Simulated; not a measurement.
Start from `O[SiH](O)/C=C\[SiH2]Cl` and change one atom or group to get `C=C[SiH](O)O`.

PBE0-D4/def2-TZVP geometries, multiplicity 1. Each molecule was computed in one conformer, which needn't be the lowest.

```
                                        property  `O[SiH](O)/C=C\[SiH2]Cl`
               HOMO energy (PBE/def2-TZVPP) / eV                     -6.99
           LUMO energy (ωB97M-V/def2-TZVPP) / eV                      0.64
             LUMO energy (B3LYP/def2-TZVPP) / eV                     -1.57
         HOMO–LUMO gap (ωB97M-V/def2-TZVPP) / eV                     11.07
               LUMO energy (PBE/def2-TZVPP) / eV                     -2.32
size of the dipole moment (B3LYP/def2-TZVPP) / D                      2.57
```

Task: What does the change do to each property? (An estimate is asked.)

Result: Computed: 
```csv
property,`C=C[SiH](O)O`,shift
HOMO energy (PBE/def2-TZVPP) / eV,-6.88,0.11
LUMO energy (ωB97M-V/def2-TZVPP) / eV,1.46,0.82
LUMO energy (B3LYP/def2-TZVPP) / eV,-0.79,0.78
HOMO–LUMO gap (ωB97M-V/def2-TZVPP) / eV,11.76,0.69
LUMO energy (PBE/def2-TZVPP) / eV,-1.56,0.76
size of the dipole moment (B3LYP/def2-TZVPP) / D,0.95,-1.62
```

With PBE0 the HOMO rises by 0.19 eV and the LUMO rises by 0.82 eV, so the gap widens by about 0.63 eV. PBE moves the HOMO by 0.11 eV and ωB97M-V by 0.12 eV. Dipoles are sizes alone; their direction can turn.

B3LYP here is the variant with VWN-RPA as its local correlation; programs differ in this.

Positive LUMOs are unbound, so they and the gaps depend on the basis.

Wall-clock times of runs on species here (11 to 14 atoms): PBE0-D4/def2-TZVPP single point (2 runs), 2.5 to 2.8 s each on 2 to 4 threads, plus one NVIDIA H100 GPU for one of the runs; PBE0-D4/def2-TZVP vibrational analysis, 2.1 min on 4 threads. They ran on AMD EPYC 7R13 or Arm Neoverse V2. The hosts and some GPUs were shared with other jobs. The program was a development build.
